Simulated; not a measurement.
Task: Isoelectronic series with 5 electrons, all held in the configuration [He] 2s2 2p1, which need not be the ground one along the series. Method: Dirac Kohn-Sham, PBE, spin-unpolarised, spherical densities, point nucleus; open shells are shared between the two j in proportion to 2j + 1; computed with a radial shooting solver on a logarithmic mesh with Libxc functionals. Total energies (hartree) and mean radii <r> (bohr):

ion,E (hartree),2p3/2,2p1/2,2s1/2
B,-24.60320,2.302,2.301,1.952
Al8+,-204.17300,0.4747,0.4733,0.5357
Sc16+,-562.16234,0.2687,0.2667,0.3103
Cu24+,-1102.41071,0.1874,0.1846,0.2172
Rb32+,-1830.96346,0.1436,0.1401,0.1661
Rh40+,-2756.38880,0.1163,0.1120,0.1335
I48+,-3890.32319,0.09752,0.09246,0.1108
Pm56+,-5248.3005,0.08381,0.07794,0.09396
Tm64+,-6851.0194,0.07335,0.06662,0.08082
Ir72+,-8726.3323,0.06509,0.05745,0.07020
At80+,-10912.4949,0.05838,0.04977,0.06134
Np88+,-13463.7881,0.05281,0.04316,0.05374
Md96+,-16461.0186,0.04811,0.03731,0.04706
Mt104+,-20033.3481,0.04408,0.03197,0.04100

Estimate the row of Ts112+.

Result: E (hartree) -24411.3975; 2p3/2 0.04058; 2p1/2 0.02692; 2s1/2 0.03533.

Run times: 15 timed runs behind this took 0.04 to 0.05 s of wall time each (median 0.04 s), on one thread (processor not recorded).
